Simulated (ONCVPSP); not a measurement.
# Pseudopotential generation for Ga: ONCV, LDA (Perdew-Wang 92), scalar-relativistic.

Ga, optimised norm-conserving Vanderbilt (ONCV), made with ONCVPSP 4.0.1 (LDA (Perdew-Wang 92), scalar-relativistic). Core [Ar], reference 3d10 4s2 4p1. Waves: 4s: rc 1.40 bohr, ncon 4, nbas 9, qcut 5.6 1/bohr, 3 projectors, debl 3.6 Ha; 4p: rc 2.25 bohr, ncon 5, nbas 10, qcut 3.6 1/bohr, 2 projectors, debl 1.1 Ha; 3d: rc 1.05 bohr, ncon 5, nbas 10, qcut 17.8 1/bohr, 2 projectors, debl 1.2 Ha. Local part: polynomial inside 0.65 bohr (lpopt 5, dvloc0 2 Ha). Core correction: polynomial model core, fcfact 0.45.

All-electron outer shells of the reference configuration (LDA (PZ), scalar-relativistic, ld1.x):

```json
{"shell": "3s", "level (eV)": "-147.43", "outermost node (bohr)": "0.27", "outermost maximum (bohr)": "0.56"}
{"shell": "3p", "level (eV)": "-98.65", "outermost node (bohr)": "0.24", "outermost maximum (bohr)": "0.56"}
{"shell": "3d", "level (eV)": "-19.40", "outermost node (bohr)": "–", "outermost maximum (bohr)": "0.53"}
{"shell": "4s", "level (eV)": "-9.17", "outermost node (bohr)": "0.81", "outermost maximum (bohr)": "1.87"}
{"shell": "4p", "level (eV)": "-2.74", "outermost node (bohr)": "0.87", "outermost maximum (bohr)": "2.53"}
```

(1) Is a potential produced?

Answers

(1) No. ONCVPSP 4.0.1 stopped with "optimize: ERROR ps0norm > uunorm, code will stop": the continuity conditions at rc already need more norm inside rc than the all-electron wave has, so norm conservation cannot be met. It happened in the s channel.

Run time: the ONCVPSP run behind this lasted 0.53 s of wall time on one thread (processor not recorded).
